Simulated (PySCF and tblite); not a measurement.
The numbers below are computed, except where a source is named.
C4HF2O3 (charge -1), numbered as in [O:1]=[CH:2]/[C:3]([F:4])=[C:5](\[F:6])[C:7](=[O:8])[O-:9].

First level. Search: ETKDG and KDG, MMFF94s, GFN2-xTB, 90 starts; geometries at GFN2-xTB. Energies: B3LYP-D3(BJ)/def2-SVP (IEF-PCM, water), with GFN2-xTB thermal terms (modes under about 100 cm⁻¹ blended into free rotors). Symmetry numbers and mirror images are counted. Conformers within 2 kcal/mol (GFN2-xTB free energy) were kept, 10 at most. GIAO shieldings: KT2/pcSseg-1 (IEF-PCM, water). Shifts are against TMS (¹H), TMS (¹³C) at the same level. Codes: tblite and PySCF.

It gives, at 298.15 K, with 2 conformers (largest weight 74 %): ¹H: 9.67 (H2, 1H) ppm. ¹³C: 175.8 (C5), 174.0 (C2), 150.5 (C7), 143.5 (C3) ppm.

Second level: GFN2-xTB geometries, energies CAM-B3LYP-D3(BJ)/def2-SVP, shieldings PBE0/6-31G*, on up to 4 of the same conformers.

(1) How do the averaged shifts change?

The ion is treated without a counter-ion. Shifts are unscaled: against experiment ¹³C can be off by 15 ppm or more and ¹H by 0.8 ppm.

Answers

(1) 
| signal | first | second | change (ppm) |
| --- | --- | --- | --- |
| H2 | 9.67 | 9.44 | -0.24 |
| C2 | 174.0 | 169.8 | -4.2 |
| C3 | 143.5 | 137.5 | -6.0 |
| C5 | 175.8 | 179.1 | 3.3 |
| C7 | 150.5 | 143.3 | -7.2 |

The largest weight becomes 92 %.


Conformer gaps in def2-SVP on xTB geometries can be 2 kcal/mol too large for S=O, P=O and other polar bonds.
